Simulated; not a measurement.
Results of a calculation; reference values are marked as such.
All-electron atom: neutral technetium in [Ar] 3d10 4s2 4p4 4d5 5s2 5p2 (not the ground configuration). Level of theory: scalar-relativistic Kohn-Sham, LDA (Slater exchange, Perdew-Zunger correlation), spin-polarised, spherical densities, point nucleus; open shells are filled with parallel spins first (spin-orbit coupling, left out, can overturn this in heavy ions) (a radial shooting solver on a logarithmic mesh with Libxc functionals).

Normalised radial functions P(r) = r R(r), r in bohr:

| r | 4s down | 4p down |
|---|---|---|
| 0.002839 | 0.0942 | 0.0036 |
| 0.004444 | 0.1337 | 0.0081 |
| 0.006956 | 0.1814 | 0.0179 |
| 0.0108 | 0.2268 | 0.0382 |
| 0.0169 | 0.2474 | 0.0794 |
| 0.02646 | 0.1969 | 0.1536 |
| 0.04108 | 0.0296 | 0.2610 |
| 0.0643 | -0.2427 | 0.3623 |
| 0.1006 | -0.4117 | 0.3222 |
| 0.1563 | -0.1449 | -0.0065 |
| 0.2446 | 0.4779 | -0.4855 |
| 0.3828 | 0.5074 | -0.4544 |
| 0.5944 | -0.4730 | 0.3671 |
| 0.9303 | -1.1469 | 1.0533 |
| 1.456 | -0.6699 | 0.7648 |
| 2.261 | -0.1377 | 0.2239 |
| 3.539 | -0.0075 | 0.0219 |
| 5.539 | -0.0001 | 0.0005 |
| 8.6 | 0.0000 | 0.0000 |
| 13.46 | 0.0000 | 0.0000 |

4s down: eigenvalue -81.931 eV, 3 radial nodes at r = 0.0434, 0.175, 0.495 bohr, <r> = 1.04 bohr, 90 % of the charge inside 1.51 bohr. 4p down: eigenvalue -53.158 eV, 2 radial nodes at r = 0.155, 0.503 bohr, <r> = 1.14 bohr, 90 % of the charge inside 1.68 bohr.

The calculation behind this took 0.26 s (wall time) on one thread (processor not recorded).
